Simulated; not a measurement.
HCu, singlet, geometry from GFN2-xTB (such geometries of metal compounds can be far from the true shape). Base run: PBE0/def2-SVP.

The input:
Input:
```yaml
crystal:
  periodic: [false, false, false]
  atoms:
    - {symbol: Cu, position_ang: [-0.00000000, -0.00000000, -0.04747396]}
    - {symbol: H, position_ang: [0.00000000, 0.00000000, 1.37674489]}
basis:
  gaussian:
    orbitals: def2-SVP
hamiltonian:
  xc: pbe0
```

Each row names what was changed in the base input (with any setting that the change needs).

| change | ΔE vs base (kcal/mol) | <S^2> |
|---|---|---|
| base | 0.000 | 0.000 |
| charge = -1; multiplicity = 2 | 13.49 | 0.753 |
| charge = 0; multiplicity = 5; reference = restricted open-shell | 231.5 | 6.000 |
| charge = 1; multiplicity = 2; reference = restricted open-shell | 208.3 | 0.750 |
| charge = 0; multiplicity = 5 | ? | ? |
| charge = 1; multiplicity = 4 | ? | ? |
| charge = 2; multiplicity = 1 | ? | 0.000 |
| charge = 1; multiplicity = 2 | 207.8 | 0.754 |
| charge = 0; multiplicity = 3 | 54.82 | 2.002 |
| reference = unrestricted | 0.000 | 0.000 |
| charge = 0; multiplicity = 3; reference = restricted open-shell | 55.43 | 2.000 |

**Question.** Some entries are withheld; supply them.

**Answer.** 
- charge = 0; multiplicity = 5, ΔE vs base (kcal/mol): 230.7
- charge = 0; multiplicity = 5, <S^2>: 6.002
- charge = 1; multiplicity = 4, ΔE vs base (kcal/mol): 345.5
- charge = 1; multiplicity = 4, <S^2>: 3.751
- charge = 2; multiplicity = 1, ΔE vs base (kcal/mol): 662.1

All states are at the same geometry, so the differences are vertical. Another spin state of an ion may lie lower. Anions depend strongly on diffuse functions, and one that lies above the neutral species isn't bound at this level. A row whose <S^2> is well above S(S+1) is a mixture of spin states.
